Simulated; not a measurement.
Neutral mercury, configuration [Hg]. Calculated with a radial shooting solver on a logarithmic mesh with Libxc functionals: scalar-relativistic Kohn-Sham, PBE, spin-polarised, spherical densities, point nucleus.

Local quantities along the radius. ELF = 1/(1 + alpha^2) is the electron localisation function; alpha = (tau - tau_W)/tau_unif compares the Pauli kinetic energy density with that of the uniform gas (summed over spins). tau is taken from the large components.

r (bohr)    ELF    alpha
0.001338  0.999  0.02461
0.001814  0.999  0.02807
0.002458  0.999  0.03363
0.003332  0.998  0.04297
0.004516  0.996  0.05956
0.00612   0.992  0.09159
0.008294  0.975   0.1600
0.01124   0.907   0.3211
0.01523   0.671   0.7005
0.02065   0.376    1.289
0.02798   0.375    1.291
0.03792   0.627   0.7720
0.05139   0.741   0.5911
0.06965   0.543   0.9167
0.09365   0.349    1.365
0.1269    0.610   0.7994
0.172     0.686   0.6768
0.2331    0.307    1.502
0.3159    0.525   0.9512
0.4282    0.712   0.6362
0.5803    0.437    1.134
0.7865    0.380    1.276
1.066     0.646   0.7395
1.445     0.541   0.9205
1.958     0.387    1.259
2.653     0.356    1.346
3.596     0.327    1.433
4.873     0.222    1.873
6.605     0.076    3.483
8.951     0.008    11.13

On this mesh the ELF has minima near r = 0.024, 0.094, 0.23, 0.68 bohr, which separate the shells, and maxima near 0.051 (0.74), 0.15 (0.71), 0.43 (0.71), 1.1 (0.65).

Cost: the run behind this took 0.45 s of wall time on one thread (processor not recorded).
